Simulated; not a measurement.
Pm, 61 electrons, occupied as [Xe] 4f5 6s2. All-electron calculation, scalar-relativistic Kohn-Sham, SOGGA, spin-polarised, spherical densities, finite nucleus; open shells are filled with parallel spins first (spin-orbit coupling, left out, can overturn this in heavy ions); Fermi nuclear charge, rms radius 4.962 fm. Program: a radial shooting solver on a logarithmic mesh with Libxc functionals.

Normalised radial functions P(r) = r R(r), r in bohr:

r,6s down
0.0009565,0.0104
0.001122,0.0118
0.001307,0.0134
0.001533,0.0152
0.001785,0.0172
0.002078,0.0193
0.002439,0.0217
0.002839,0.0242
0.003332,0.0270
0.003879,0.0297
0.004552,0.0327
0.005299,0.0354
0.006169,0.0380
0.007239,0.0404
0.008428,0.0421
0.00989,0.0431
0.01151,0.0428
0.0134,0.0410
0.01573,0.0372
0.01831,0.0313
0.02149,0.0223
0.02502,0.0111
0.02912,-0.0025
0.03418,-0.0190
0.03979,-0.0353
0.04669,-0.0514
0.05436,-0.0632
0.06379,-0.0689
0.07426,-0.0651
0.08645,-0.0502
0.1014,-0.0226
0.1181,0.0126
0.1386,0.0526
0.1613,0.0844
0.1878,0.1000
0.2204,0.0898
0.2566,0.0518
0.3011,-0.0115
0.3506,-0.0782
0.4114,-0.1319
0.4789,-0.1460
0.5575,-0.1125
0.6543,-0.0304
0.7617,0.0718
0.8939,0.1725
1.041,0.2315
1.211,0.2344
1.422,0.1700
1.655,0.0541
1.942,-0.1022
2.261,-0.2548
2.632,-0.3865
3.089,-0.4841
3.596,-0.5300
4.22,-0.5248
4.912,-0.4699
5.765,-0.3731
6.711,-0.2690
7.813,-0.1755
9.169,-0.0993
10.67,-0.0505
12.53,-0.0211
14.58,-0.0078

6s down: eigenvalue -3.346 eV, 5 radial nodes at r = 0.0284, 0.112, 0.293, 0.686, 1.75 bohr, <r> = 4.47 bohr, 90 % of the charge inside 6.58 bohr.

Run time: the run behind this took 0.26 s of wall time on one thread of AMD EPYC 7R43. The host was shared with other jobs.
